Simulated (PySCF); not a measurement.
Finite-field polarisability of Sn⁻ (tin, charge -1)

[Kr] 4d10 5s2 5p3, high-spin 4S determinant. Calculation: PySCF 2.14, in aug-cc-pwCVDZ-PP with ECP28MDF (6s5p4d1f, 48 functions); scalar relativity through the core potential. Frozen: 4s2 4p6 4d10. Energy changes in a uniform field (μhartree):

```json
{"axis": "x", "F (au)": "0.0012", "HF": "-95.877", "MP2": "-94.572", "CCSD": "-96.212", "CCSD(T)": "-96.840"}
{"axis": "x", "F (au)": "0.0024", "HF": "-384.005", "MP2": "-378.681", "CCSD": "-385.265", "CCSD(T)": "-387.762"}
```

Task: Derive α along x at CCSD(T) from the two fields.

Result: With ΔE = −αF²/2 − γF⁴/24, α = −(16 ΔE(F) − ΔE(2F))/(6F²) = 134.5 bohr³.

Task: And the mean polarisability at each level?

Result: HF 133.1, MP2 131.3, CCSD 133.6, CCSD(T) 134.5 bohr³.

The polarisability of an anion needs two sets of diffuse s and p functions; this basis lacks them, so these values show the method and not the converged property.

A double-zeta set is small for polarisabilities.
